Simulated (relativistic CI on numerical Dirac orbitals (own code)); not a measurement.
# Magnetism of Bk⁴⁺, 5f7, in a crystal field

Calculated by Dirac-Coulomb-Breit CI, orbitals from a KLI potential per configuration, QED by a radiative potential, valence Slater integrals scaled by 0.75, one configuration in a parametric crystal field (own radial code).

Field parameters in Wybourne normalisation. The field is a parameter set, without covalency.

S is read from ⟨S²⟩ = S(S + 1).

Powder χT (cm³ K mol⁻¹) by Van Vleck's formula, with temperature-independent terms:

```tsv
Field	2 K	5 K	10 K	20 K	50 K	100 K	200 K	300 K
D3d, B20 = 2380, B40 = -980, B43 = 880, B60 = 1120, B63 = -1070, B66 = 2120 cm⁻¹	5.51	5.64	5.85	6.24	6.85	7.07	7.13	7.14
D4h, B20 = 8290, B40 = -4760, B44 = 2890, B60 = 1300, B64 = -2960 cm⁻¹	5.48	5.51	5.56	5.65	5.93	6.33	6.79	6.96
```

Problem. For D3d, B20 = 2380, B40 = -980, B43 = 880, B60 = 1120, B63 = -1070, B66 = 2120 cm⁻¹: what effective moment follows at 300 K?

Solution. μ_eff = √(8χT) = 7.56 μB. The LS value g√(J(J + 1)) of the free ion's 8S°_7/2 level is 7.94 μB. The level holds only 72 % of that term, so intermediate coupling accounts for much of any difference.
